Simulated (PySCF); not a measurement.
**From computed data to an observable: oscillator strength and radiative lifetime**

B(F)2(Cl)(HOMe) (CH4BClF2O), SMILES CO.FB(F)Cl (of its parts, which are bonded in the computed structure), neutral, multiplicity 1.

Geometry optimised at B3LYP-D3(BJ)/def2-SVP.

TDDFT-PBE/def2-SVPD (PySCF) puts the first singlet state with f over 0.02 at 6.16 eV (vertical), with the transition dipole (0.085, 0.171, -0.315) in atomic units.

Find the oscillator strength, the wavelength and the radiative lifetime that this transition would have in vacuum if emission retraced absorption.


|μ|² = 0.1357 au, so |μ| = 0.94 D. ΔE = 6.16/27.211 = 0.2264 hartree. f = (2/3) ΔE |μ|² = 0.020 (the program prints 0.020).
λ = 1239.84/6.16 = 201 nm; ν = 49684 cm⁻¹.
Einstein's coefficient A = 0.6670 ν² f s⁻¹ (ν in cm⁻¹) = 3.4e7 s⁻¹, so τ = 1/A = 30 ns. This state is S2; the lower singlet has f = 0.003. The figure is the radiative limit of this one transition; relaxation, internal conversion, crossing to triplets and a medium change what is measured.
